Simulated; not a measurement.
The numbers below are computed, except where a source is named.
Question: Species: Fr30+. Configuration: [Kr] 4d10 4f11. Level of theory: scalar-relativistic Kohn-Sham, BLYP, spin-polarised, spherical densities, finite nucleus; open shells are filled with parallel spins first (spin-orbit coupling, left out, can overturn this in heavy ions); Fermi nuclear charge, rms radius 5.6951 fm (a radial shooting solver on a logarithmic mesh with Libxc functionals). Some entries of the table are withheld. Estimate them.

| orbital | occ. | eigenvalue (eV) | r(max) (bohr) |
|---|---|---|---|
| 1s down | 1 | -102265.6 | 0.008955 |
| 1s up | 1 | -102265.6 | 0.008955 |
| 2s up | 1 | -19474.15 | 0.05253 |
| 2s down | 1 | -19474.01 | 0.05253 |
| 2p up | 3 | -16615.96 | 0.04425 |
| 2p down | 3 | -16615.85 | 0.04425 |
| 3s up | 1 | -5492.977 | 0.1482 |
| 3s down | 1 | -5489.461 | 0.1481 |
| 3p up | 3 | -4686.184 | 0.1495 |
| 3p down | 3 | -4682.532 | 0.1495 |
| 3d up | 5 | -3926.146 | 0.1219 |
| 3d down | 5 | -3923.333 | 0.1219 |
| 4s up | 1 | -1982.351 | 0.3285 |
| 4s down | 1 | -1977.035 | 0.3286 |
| 4p up | 3 | -1711.237 | 0.3472 |
| 4p down | 3 | -1706.231 | 0.3473 |
| 4d up | 5 | -1420.218 | 0.3485 |
| 4d down | 5 | -1415.283 | 0.3487 |
| 4f up | 7 | -1110.190 | 0.3008 |
| 4f down | 4 | -1104.680 | 0.3011 |
| 5s up | 0 | -974.0964 | 0.6476 |
| 5s down | 0 | -971.4765 | 0.6484 |
| 5p up | 0 | (1) | 0.6959 |
| 5p down | 0 | (2) | 0.6970 |
| 5d up | 0 | -754.9679 | 0.7434 |
| 5d down | 0 | -752.9706 | 0.7450 |

Answer: 
(1) 5p up eigenvalue (eV): -871.7044
(2) 5p down eigenvalue (eV): -869.4212

The run behind this took 0.22 s of wall time on one thread (processor not recorded).
